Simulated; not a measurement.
# A barrier at the coupled-cluster level

Start structure (C4H12OSi, closed shell), relaxed at PBE0-D4/def2-TZVP:

```json
{"atom": "Si1", "x (Å)": "-1.6403", "y (Å)": "-0.7941", "z (Å)": "1.2242"}
{"atom": "C2", "x (Å)": "-0.5327", "y (Å)": "-0.4242", "z (Å)": "2.6791"}
{"atom": "H3", "x (Å)": "-1.6520", "y (Å)": "0.3411", "z (Å)": "0.2571"}
{"atom": "H4", "x (Å)": "-1.1952", "y (Å)": "-2.0093", "z (Å)": "0.4905"}
{"atom": "H5", "x (Å)": "-3.0480", "y (Å)": "-1.0131", "z (Å)": "1.6599"}
{"atom": "O6", "x (Å)": "1.6131", "y (Å)": "-0.1578", "z (Å)": "0.0478"}
{"atom": "C7", "x (Å)": "1.1511", "y (Å)": "0.2694", "z (Å)": "-0.9829"}
{"atom": "C8", "x (Å)": "0.9760", "y (Å)": "1.7443", "z (Å)": "-1.2201"}
{"atom": "C9", "x (Å)": "0.7078", "y (Å)": "-0.6461", "z (Å)": "-2.0908"}
{"atom": "H10", "x (Å)": "0.4886", "y (Å)": "-0.2566", "z (Å)": "2.3323"}
{"atom": "H11", "x (Å)": "-0.8742", "y (Å)": "0.4671", "z (Å)": "3.2102"}
{"atom": "H12", "x (Å)": "-0.5295", "y (Å)": "-1.2591", "z (Å)": "3.3833"}
{"atom": "H13", "x (Å)": "1.3417", "y (Å)": "2.3082", "z (Å)": "-0.3642"}
{"atom": "H14", "x (Å)": "1.5102", "y (Å)": "2.0503", "z (Å)": "-2.1239"}
{"atom": "H15", "x (Å)": "-0.0818", "y (Å)": "1.9686", "z (Å)": "-1.3847"}
{"atom": "H16", "x (Å)": "-0.3625", "y (Å)": "-0.5120", "z (Å)": "-2.2725"}
{"atom": "H17", "x (Å)": "1.2224", "y (Å)": "-0.3946", "z (Å)": "-3.0222"}
{"atom": "H18", "x (Å)": "0.9052", "y (Å)": "-1.6821", "z (Å)": "-1.8231"}
```

The step: CH₆Si ([CH3][SiH3]) + C₃H₆O (CC(C)=O) → C₄H₁₂OSi (CC(C)(C)O[SiH3]); bonds formed: Si1–O6, C2–C7; bonds broken: Si1–C2. Basis: def2-TZVPP and def2-QZVPP; cores frozen in the correlated methods. Extrapolation: Hartree–Fock as exp(−7.88 √X), correlation as X^−2.97. Energies below are by CCSD(T) at an estimated basis limit (MP2 extrapolated from triple and quadruple zeta, plus CCSD(T) − MP2 in triple zeta).

Task: What are the electronic barrier and the energy of the step, from the start structure to the end structure? (An estimate is asked for; the value comes from the calculation.)

Result: The calculation gives: Barrier 2.486 eV; step energy -1.201 eV (downhill); reverse barrier, their difference, 3.687 eV. Barrier and step energy count from the start structure, the reverse barrier from the end structure.

The saddle point: One imaginary mode of 629i cm⁻¹.
| pair | start (Å) | saddle (Å) | end (Å) |
| --- | --- | --- | --- |
| Si1–O6 | 3.52 | 1.87 | 1.64 |
| C2–C7 | 4.09 | 2.05 | 1.52 |
| Si1–C2 | 1.87 | 2.10 | 3.14 |

Zero-point energy (harmonic, PBE0-D4): ZPE is 3.956 eV at the start and 4.007 eV at the saddle, so the barrier goes from 2.486 to 2.536 eV.

No T1 diagnostic of these runs exceeds 0.014.

Labels in which every atom is bracketed show which atoms are joined, not bond orders.

For scale, one of the runs: CCSD(T)/def2-TZVPP, 365 basis functions, launched by `dft run in.yaml --threads 4 --pin off --events-out ev --progress --plain --max-ram 46080MiB --backend cuda --devices 0, --max-vram 37GiB`. Hardware: 4 CPU threads of an AMD EPYC 7R13 and a share of one NVIDIA H100, shared host. Wall time 8.5 s; peak host memory 0.85 GiB.
